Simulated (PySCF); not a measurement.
**[Tb(NCS)2]+ at several levels of theory**

Computed with PySCF 2.14.0 (density fitting, no spin-orbit coupling) at the geometry relaxed with PBE0:

```xyz
7
[Tb(NCS)2]+ (singlet in the valence; each metal's 4f electrons, 8 of them, lie in its core potential, out of spins and levels)
Tb    0.0000    0.0000   -1.1974
N     1.7154    0.0000   -0.0113
C     2.6286    0.0000    0.7992
S     3.8011    0.0000    1.8194
N    -1.7154    0.0000   -0.0113
C    -2.6286    0.0000    0.7992
S    -3.8011    0.0000    1.8194
```

```
level                                                              basis    state  HOMO (eV)  gap (eV)  charge on Tb1 (e)  population of f-type functions on Tb1 (polarisation alone where 4f lies in the core)  dipole about the centre of mass (D)  largest force component (eV/Å)
 PBE0      Tb lcecp-1-SVP with ECP54, N def2-SVP, C def2-SVP, S def2-SVP  singlet     -11.01      3.83               1.44                                                                                  0.05                                 6.80                            0.01
TPSSh                                                           the same  singlet     -10.44      3.04               1.42                                                                                  0.05                                 6.71                            0.34
 PBE0  Tb lcecp-1-TZVP with ECP54, N def2-TZVP, C def2-TZVP, S def2-TZVP  singlet     -10.98      3.82               1.74                                                                                  0.05                                 6.80                            0.42
```

In the lcecp rows the 4f levels are missing from HOMO and gap, and the state counts the valence alone.

Charges are Mulliken's, which hang on the basis. The relaxation used the grid (50, 194), these runs (75, 302) or, all-electron (x2c bases, spin-free X2C Hamiltonian), (99, 590).

What does BP86 with Tb lcecp-1-SVP with ECP54, N def2-SVP, C def2-SVP, S def2-SVP give here?

state singlet, HOMO (eV) -10.08, gap (eV) 2.40, charge on Tb1 (e) 1.28, population of f-type functions on Tb1 (polarisation alone where 4f lies in the core) 0.05, dipole about the centre of mass (D) 5.99, largest force component (eV/Å) 0.74. Time: 7.4 s on 2 threads of Intel(R) Xeon(R) 6975P-C (Granite Rapids), with other jobs on the host, from an already converged density.

In the first row's basis the gap widens with exact exchange: 2.4 eV for BP86 (none); 3.0 to 3.8 eV for TPSSh, PBE0 (a fixed share).

An lcecp potential fixes the number of 4f electrons, so in runs with it no electron can move into or out of that shell.
